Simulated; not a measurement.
Problem. All-electron atom: At in [Hg] 6p5. Calculated with a radial shooting solver on a logarithmic mesh with Libxc functionals: scalar-relativistic Kohn-Sham, LDA (Slater exchange, Perdew-Wang correlation), spin-polarised, spherical densities, finite nucleus; open shells are filled with parallel spins first (spin-orbit coupling, left out, can overturn this in heavy ions); Fermi nuclear charge, rms radius 5.5391 fm. Some entries of the table are withheld. Estimate them.

orbital  occ.  eigenvalue (eV)  <r> (bohr)  r(max) (bohr)
1s up       1        -95783.55     0.01530       0.009311
1s down     1        -95783.53     0.01530       0.009311
2s up       1        -17367.86     0.06435        0.05437
2s down     1        -17367.86     0.06435        0.05437
2p up       3        -14784.39     0.05884        0.04556
2p down     3        -14784.38     0.05884        0.04556
3s up       1        -4237.366      0.1661         0.1534
3s down     1        -4237.354      0.1661         0.1534
3p up       3        -3504.066      0.1686         0.1542
3p down     3        -3504.053      0.1686         0.1542
3d up       5        -2787.261      0.1529         0.1257
3d down     5        -2787.249      0.1529         0.1257
4s up       1        -997.1171      0.3636         0.3436
4s down     1        -997.0986      0.3636         0.3436
4p up       3        -756.7837      0.3887         0.3637
4p down     3        -756.7636      0.3887         0.3637
4d up       5        -488.5450      0.4066         0.3685
4d down     5        -488.5230      0.4066         0.3685
4f up       7        -194.8694      0.4178         0.3270
4f down     7        -194.8454      0.4178         0.3270
5s up       1        -186.5570      0.7881         0.7354
5s down     1        -186.5065      0.7881         0.7354
5p up       3        -116.9343      0.8948         0.8190
5p down     3        -116.8765      0.8945         0.8190
5d up       5         -39.7929         (1)         0.9656
5d down     5         -39.6717         (2)         0.9652
6s up       1         -19.8412       1.950          1.711
6s down     1         -19.3951       1.947          1.706
6p up       3          -7.0697       2.620          2.166
6p down     2          -6.5972       2.639          2.165

Solution. 
(1) 5d up <r> (bohr): 1.124
(2) 5d down <r> (bohr): 1.122

Cost: the calculation behind this needed 0.29 s of wall time on one thread (processor not recorded).
